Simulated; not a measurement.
Saddle point of CH5F2NSi, closed shell (CH₅F₂NSi ([CH3][NH][SiH]([F])[F]) → CH₅N ([CH3][NH2]) + SiF₂ (still joined by a long Si–N bond); bonds formed: N2–H4; bonds broken: Si1–H4; bonds weakened to dative contacts: Si1–N2), PBE0-D4/def2-TZVP structure:

Si1  (-1.070, 0.785, 1.057)
N2  (0.342, -0.200, 0.430)
C3  (0.627, -0.629, -0.936)
H4  (-0.554, -0.717, 1.391)
F5  (-1.986, 0.776, -0.265)
F6  (-0.600, 2.315, 1.189)
H7  (1.172, -0.123, 1.011)
H8  (-0.316, -0.756, -1.466)
H9  (1.215, 0.124, -1.468)
H10  (1.172, -1.575, -0.944)
(Å)

Energies are electronic, without zero-point energy. Barriers and step energies count from the start structure reached by relaxing down the imaginary mode; all methods use the PBE0-D4 structures, on which another method's saddle can fall below an end. Program: an electronic-structure code. Basis: def2-TZVPP, with def2-QZVPP for the basis limit. Cores are frozen in the correlated methods. B3LYP uses VWN-RPA correlation. Extrapolation: Hartree–Fock as exp(−7.88 √X), correlation as X^−2.97.

| method | barrier (eV) | step energy (eV) |
| --- | --- | --- |
| SPW92 | 2.608 | 1.164 |
| PBE-D4 | 2.718 | 1.148 |
| BLYP-D4 | 2.829 | 1.147 |
| r2SCAN-D4 | 3.022 | 1.415 |
| B97M-V | 3.066 | 1.344 |
| PBE0-D4 | 3.081 | 1.320 |
| B3LYP-D4 | 3.120 | 1.294 |
| r2SCAN0-D4 | 3.269 | 1.486 |
| BHLYP-D4 | 3.532 | 1.468 |
| CAM-B3LYP-D4 | ? | 1.368 |
| wB97X-V | ? | 1.389 |
| wB97M-V | 3.217 | 1.251 |
| B2PLYP | 3.223 | 1.387 |
| PBE-QIDH | ? | 1.486 |
| RPA on PBE | 3.167 | 1.290 |
| HF | 4.142 | 1.686 |
| MP2 | 3.308 | 1.498 |
| CCSD | 3.434 | 1.419 |
| CCSD(T) | 3.273 | 1.376 |

(1) Fill in the withheld barriers. (An estimate is asked for; the value comes from the calculation.)

T1 diagnostic: at most 0.014. The restricted Hartree–Fock reference is unstable towards an unrestricted one at one or more of these structures.

Answers

(1) By the calculation: CAM-B3LYP-D4 3.280; PBE-QIDH 3.347; wB97X-V 3.322 eV. Each is the energy of the saddle less that of the start structure, by the same method.

For comparison, the barrier by CCSD(T) at an estimated basis limit (MP2 extrapolated from triple and quadruple zeta, plus CCSD(T) − MP2 in triple zeta) is 3.258 eV.

Losses and insertions of silylenes and their heavier kin drive the gas-phase chemistry of silicon and germanium vapour deposition.

Labels in which every atom is bracketed show which atoms are joined, not bond orders.

For scale, one of the runs: CCSD(T)/def2-TZVPP, 236 basis functions (an equivalent command: `dft run in.yaml --threads 4`). Hardware: 4 CPU threads, shared host. Wall time 35 s; peak host memory 5 GiB.
